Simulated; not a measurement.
## Energy profile

The step: CH₃AlF₂ ([CH3][Al]([F])[F]) + HCl → AlClF₂ ([F][Al]([F])[Cl]) + CH₄; bonds formed: C2–H5; dative contacts that become bonds: Al1–Cl6; bonds broken: Al1–C2, H5–Cl6 (atoms numbered as in the saddle structure below).

```tsv
atom	x (Å)	y (Å)	z (Å)
Al1	-1.0589	0.0244	0.0721
C2	0.8505	-0.5733	-0.0902
F3	-1.9651	-0.1598	-1.2872
F4	-1.7620	-0.2348	1.5357
H5	0.5708	1.0826	0.0233
Cl6	-0.2471	2.2544	0.0931
H7	0.8875	-1.3676	0.6649
H8	1.7821	-0.0149	0.0760
H9	0.9424	-1.0110	-1.0876
```

Electronic energies by CCSD(T) at an estimated basis limit (MP2 extrapolated from triple and quadruple zeta, plus CCSD(T) − MP2 in triple zeta), on PBE0-D4/def2-TZVP structures; CH4AlClF2, closed shell; no counterpoise correction. Basis: def2-TZVPP and def2-QZVPP; cores frozen in the correlated methods. Extrapolation: Hartree–Fock as exp(−7.88 √X), correlation as X^−2.97.

**Question.** Give the profile in eV, counted from the separated reactants. (Judge from chemistry; the value comes from the calculation.)

**Answer.** Computed:
```tsv
point	eV
separated: CH3AlF2 (linked as [CH3][Al]([F])[F]; Al1, C2, F3, F4, H7, H8, H9; singlet) + HCl (H5, Cl6; singlet)	0.000
start structure	-0.363
saddle	0.200
end structure	-1.754
separated: AlClF2 (linked as [F][Al]([F])[Cl]; Al1, F3, F4, Cl6; singlet) + CH4 (C2, H5, H7, H8, H9; singlet)	-1.539
```

No T1 diagnostic of these runs exceeds 0.013.

Hydrogen chloride, the by-product of chloride precursors, can attack films and sites by steps of this kind.

For scale, one of the runs: CCSD(T)/def2-TZVPP, 233 basis functions, launched by `dft run in.yaml --threads 4 --pin off --events-out ev --progress --plain --max-ram 9574MiB`. Time: 2.4 min of wall clock on 4 CPU threads of an Intel Xeon; the host was shared. Peak host memory: 4.1 GiB.
